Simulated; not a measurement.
[W(OAc)(CO)5]- (C7H3O7W⁻), relaxed as a triplet with UKS PBE-D4/def2-SVP, starting from the PBE-D4/def2-SVP geometry of the charge -1 singlet. Force threshold 0.03 eV/Å.

In the def2 sets W takes a core potential; there is no spin–orbit coupling. The highest occupied level of the charge -1 triplet lies above zero (up to 0.91 eV). It is a level of α spin, whose loss leaves a doublet; that state wasn't run at this geometry and level. The electron is either unbound and held by the finite basis, or the level is raised by self-interaction error. The relaxation made no stability test and no search for a lower SCF solution. At PBE-D4/def2-SVP a singlet of charge -1 lies 2.27 eV below the triplet, each at its own geometry.

Start:

```xyz
18

W    -0.303   -1.105   -0.329
O     0.921    0.667    0.172
C     0.349    1.781    0.507
C     1.347    2.898    0.850
O    -0.872    1.992    0.576
H     0.820    3.860    0.991
H     2.112    2.992    0.053
H     1.888    2.637    1.784
C    -1.382   -2.716   -0.786
O    -2.038   -3.659   -1.054
C     0.918   -2.300    0.807
O     1.584   -3.036    1.429
C    -1.585    0.049   -1.483
O    -2.344    0.617   -2.160
C     0.891   -1.496   -1.951
O     1.541   -1.780   -2.882
C    -1.554   -0.757    1.290
O    -2.295   -0.644    2.183
```

Question: Estimate the energy that the relaxation releases and the steps that it takes.

Answer: 0.19 eV, in 23 steps; 97 s on 4 threads of Intel Xeon 6975P-C on a shared host. The force fell under the threshold at step 22, but the optimiser went on. No frequencies were taken in this run, so the end may be a saddle point.

Question: Does the start keep its bonding?

Answer: By distances, no bond broke or formed. The bond that changes most is W1–O2, from 2.21 to 2.14 Å (atoms count from 1).

Question: Predict the relaxed structure.

Answer: 
```xyz
18

W    -0.271   -1.134   -0.342
O     0.650    0.786   -0.127
C     0.231    1.862    0.500
C     1.384    2.791    0.895
O    -0.940    2.135    0.766
H     0.989    3.729    1.328
H     2.021    3.011    0.015
H     2.028    2.280    1.640
C    -1.510   -2.637   -0.836
O    -2.265   -3.494   -1.128
C     1.025   -2.129    0.940
O     1.704   -2.778    1.656
C    -1.601   -0.102   -1.649
O    -2.431    0.276   -2.387
C     0.961   -1.512   -1.943
O     1.646   -1.763   -2.863
C    -1.462   -0.726    1.303
O    -2.159   -0.596    2.232
```
Bond lengths: 7 × C–O 1.17 to 1.31 Å; 5 × C–W 2.01 to 2.13 Å; 1 × O–W 2.14 Å; 1 × C–C 1.53 Å; 3 × C–H 1.11 Å.
